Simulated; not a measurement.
Results of a calculation; reference values are marked as such.
Problem. The mean radii <r> (bohr) of the occupied orbitals of an atom or ion are listed with their occupations. Level of theory: Dirac Kohn-Sham, BLYP, spin-unpolarised, spherical densities, finite nucleus; Fermi nuclear charge, rms radius of each element as measured or else 0.836 A^(1/3) + 0.57 fm (a radial shooting solver on a logarithmic mesh with Libxc functionals).

| orbital | occ. | <r> |
|---|---|---|
| 1s1/2 | 2 | 0.01070 |
| 2s1/2 | 2 | 0.04394 |
| 2p1/2 | 2 | 0.03454 |
| 2p3/2 | 4 | 0.04705 |
| 3s1/2 | 2 | 0.1157 |
| 3p1/2 | 2 | 0.1074 |
| 3p3/2 | 4 | 0.1297 |
| 3d3/2 | 4 | 0.1108 |
| 3d5/2 | 6 | 0.1171 |
| 4s1/2 | 2 | 0.2487 |
| 4p1/2 | 2 | 0.2446 |
| 4p3/2 | 4 | 0.2860 |
| 4d3/2 | 4 | 0.2780 |
| 4d5/2 | 6 | 0.2894 |
| 4f5/2 | 6 | 0.2696 |
| 4f7/2 | 8 | 0.2749 |
| 5s1/2 | 2 | 0.4972 |
| 5p1/2 | 2 | 0.5078 |
| 5p3/2 | 4 | 0.5919 |
| 5d3/2 | 4 | 0.6343 |
| 5d5/2 | 6 | 0.6610 |
| 6s1/2 | 2 | 1.050 |
| 6p1/2 | 1.66667 | 1.137 |
| 5f5/2 | 6 | 0.8164 |
| 6p3/2 | 3.33333 | 1.377 |
| 5f7/2 | 8 | 0.8376 |
| 6d3/2 | 1.6 | 1.864 |
| 7s1/2 | 2 | 2.588 |
| 6d5/2 | 2.4 | 1.986 |
| 7p1/2 | 0.333333 | 3.117 |
| 7p3/2 | 0.666667 | 3.857 |

Name the element and its charge. Open shells, if any, are shared by 2j + 1.

Solution. Z = 107, bohrium, charge +1: Bh+ in [Hg] 5f14 6p5 6d4 7s2 7p1. The 1s radius gives Z: for a bare nucleus <r> = (2 gamma + 1)/(2Z) with gamma = sqrt(1 - (Z/c)^2), 0.01051 bohr for Z = 107, and screening makes it slightly larger (0.01070 here). The occupations add up to 106, and the charge is Z minus that.

The calculation behind this needed 0.22 s (wall time) on one thread (processor not recorded).
